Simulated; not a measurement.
Question: Fm I, configuration [Rn] 5f12 7s1 7p1 (not the ground configuration). All-electron calculation, Dirac Kohn-Sham, PBE, spin-unpolarised, spherical densities, point nucleus; open shells are shared between the two j in proportion to 2j + 1. Program: a radial shooting solver on a logarithmic mesh with Libxc functionals.

Spin-orbit splittings of the eigenvalues, e(l+1/2) - e(l-1/2), with zeta = 2 splitting/(2l+1) and mean radii in bohr:

shell  occ.  splitting (eV)  zeta (eV)  <r> j=l-1/2  <r> j=l+1/2
2p        6            5856       3904      0.03949      0.05089
3p        6            1379      919.3       0.1208       0.1412
3d       10           264.4      105.8       0.1211       0.1270
4p        6           374.4      249.6       0.2759       0.3148
4d       10           66.31      26.52       0.3084       0.3195
4f       14           18.42      5.262       0.3022       0.3075
5p        6           96.88      64.59       0.5842       0.6659
5d       10           14.29      5.715       0.7282       0.7562
5f       12               ?          ?        1.100        1.148
6p        6           14.65      9.768        1.402        1.691
7p        1          0.7022     0.4681        5.081        6.172

Estimate the 5f splitting.

Answer: 1.958 eV (zeta = 0.5594 eV).

Run time: the calculation behind this took 0.31 s of wall time on one thread (processor not recorded).
